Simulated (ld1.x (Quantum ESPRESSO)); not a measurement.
## Np (Z = 93): TM pseudisation with Wu–Cohen, scalar-relativistic reference atom.

- Element: Np
- Generator: ld1.x (Quantum ESPRESSO) 7.5
- Type: norm-conserving Troullier–Martins (Kleinman–Bylander form)
- Functional: Wu–Cohen
- Relativity: scalar-relativistic
- Frozen core: [Xe] 4f14 5d10 6s2
- Valence charge: 13
- Reference configuration: 5f4 6p6 6d1 7s1 7p0 (charge +1)
- Partial waves: 6p (bound): rc 2.55 bohr; 6d (bound): rc 3.55 bohr; 5f (bound): rc 1.20 bohr; 7s (bound): rc 2.75 bohr
- Local potential: the s channel
- Core correction: none

All-electron outer shells of the reference configuration (Wu–Cohen, scalar-relativistic, ld1.x):

```
shell  level (eV)  outermost node (bohr)  outermost maximum (bohr)
   5d     -110.78                   0.42                      0.78
   6s      -56.18                   0.76                      1.32
   6p      -30.19                   0.87                      1.58
   5f      -10.43                   0.43                      1.02
   7s       -9.46                   1.70                      3.25
   6d       -7.92                   1.05                      2.29
   7p       -5.29                   2.14                      4.34
```

Calculated quality:

```json
{
  "Cutoffs needed": "140 Ry and 160 Ry (the cutoffs (Ry, on a coarse ladder) from which the occupation-weighted sum of valence levels, in a spherical-Bessel basis at the reference potential, stays within 10 and 1 mRy of its value at 400 Ry)",
  "Ghost test": "no extra level below or beside the all-electron valence levels (p, d, f, s tested) (spherical-Bessel basis up to 400 Ry, 20 bohr box)",
  "Largest excitation error": "-221 meV (all-electron minus pseudo) for 5f4 6p6 6d1 7s1 7p1, out of 7 test configurations"
}
```

Generation and tests took about 2 s on one core of a shared server CPU.
